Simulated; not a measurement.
`C[N]=[Ta]([F])([F])[F]` + `CO[SiH2][SeH]` → `CO[SiH2][Se]C` + `[NH]=[Ta]([F])([F])[F]`  (substitution at a C–N bond)

Gas-phase electronic energies from the program, PBE0-D4/def2-TZVP geometries. CBS: MP2 limit from def2 TZ/QZ plus the TZ coupled-cluster correction, frozen cores. Functionals use def2-TZVPP. B3LYP here is the variant with VWN-RPA as its local correlation; programs differ in this. Elements past krypton have def2 core potentials. For Se, Ta outer-core shells are correlated without core-valence functions, which leaves a few kJ/mol of doubt a bond. Scalar relativity is left out up to krypton. Each species was taken in one conformer, which may not be the lowest.

`C[N]=[Ta]([F])([F])[F]`:

```xyz
9

C    -0.860   -1.239    0.612
N    -0.111   -0.159    0.078
Ta    0.815    1.175   -0.580
F     1.293    2.300    0.849
F    -0.278    2.075   -1.818
F     2.338    0.456   -1.417
H    -1.862   -1.274    0.173
H    -0.968   -1.140    1.697
H    -0.367   -2.195    0.406
```

`CO[SiH2][SeH]`:

```xyz
10

C    -0.937   -1.170   -0.800
O     0.174   -0.312   -0.657
Si    0.551    0.410    0.765
Se    2.187    1.937    0.443
H    -0.777   -2.119   -0.276
H    -1.855   -0.709   -0.416
H    -1.071   -1.378   -1.862
H    -0.672    1.042    1.326
H     1.113   -0.558    1.744
H     1.286    2.856   -0.265
```

`CO[SiH2][Se]C`:

Z-matrix (Å, degrees):
```
C
O 1 1.408
H 1 1.097 2 111.6
H 1 1.091 2 108.2 3 -119.3
H 1 1.096 2 111.0 3 121.6
Si 2 1.639 1 123.2 3 -57.1
Se 6 2.268 2 114.9 1 -55.2
H 6 1.478 2 105.5 1 -174.1
H 6 1.490 2 109.8 1 64.0
C 7 1.960 6 97.8 2 87.6
H 10 1.088 7 110.6 6 -79.0
H 10 1.088 7 106.6 6 161.9
H 10 1.088 7 109.9 6 43.3
```

`[NH]=[Ta]([F])([F])[F]`:

```xyz
6

N    -0.441    1.103   -0.517
Ta    0.155   -0.389    0.182
F    -1.250   -1.206    1.116
F     0.753   -1.495   -1.208
F     1.565    0.027    1.345
H    -0.782    1.960   -0.919
```

| level | ΔE (kcal/mol) |
| --- | --- |
| r2SCAN-D4 | -2.5 |
| r2SCAN | -2.3 |
| B3LYP | -1.0 |
| MP2/def2-TZVPP | -2.2 |
| CCSD(T)/def2-TZVPP | -2.7 |
| MP2/def2-QZVPP | -2.5 |
| HF/CBS(def2) | -0.9 |
| MP2/CBS(def2) | -2.7 |

(1) What does CCSD(T)/CBS give? (An estimate is asked.)

Largest T1 diagnostic among the species: 0.019.

Results:

(1) The calculation gave: -3.2 kcal/mol. The listed levels differ from it by 0.7, 0.9, 2.2, 1.0, 0.5, 0.7, 2.3, 0.5 kcal/mol.

The D4 term adds −1.5 kcal/mol with B3LYP and −0.8 kcal/mol with PBE0; it sums over pairs of atoms, weighted by their polarisabilities, and B3LYP, whose exchange is more repulsive, gets the larger term. In def2-TZVPP, CCSD(T) changes the Hartree–Fock value by −1.9 kcal/mol (the triples alone add −0.3 kcal/mol) and MP2 changes it by −1.4 kcal/mol.

CCSD(T)/CBS has its own doubt, a few kJ/mol and more with outer-core shells, so smaller differences from it don't rank the levels.

Wall-clock times of runs on species here (6 to 13 atoms): PBE0-D4/def2-TZVPP single point (4 runs), 1.7 to 3.7 s each on 2 to 4 threads, plus one NVIDIA H100 GPU for one of the runs; r2SCAN-D4/def2-TZVPP single point (4 runs), 3.6 to 7 s each on 2 to 4 threads, plus one NVIDIA H100 GPU for one of the runs; MP2/def2-QZVPP single point (4 runs), 5 to 24 s each on 2 to 4 threads, plus one NVIDIA H100 GPU for one of the runs; PBE0-D4/def2-TZVP relaxation (4 runs), 10 to 65 s each on 2 to 4 threads, plus one NVIDIA H100 GPU for one of the runs; CCSD(T)/def2-TZVPP single point (4 runs), 5.5 s to 9.2 min each on 2 to 4 threads, plus one NVIDIA H100 GPU for one of the runs; PBE0-D4/def2-TZVP vibrational analysis (3 runs), 55 s to 2.7 min each on 4 threads. They ran on AMD EPYC 7R13 or Arm Neoverse V1 (where recorded). Some hosts and some GPUs were shared, so the times are rough. The program was a development build.
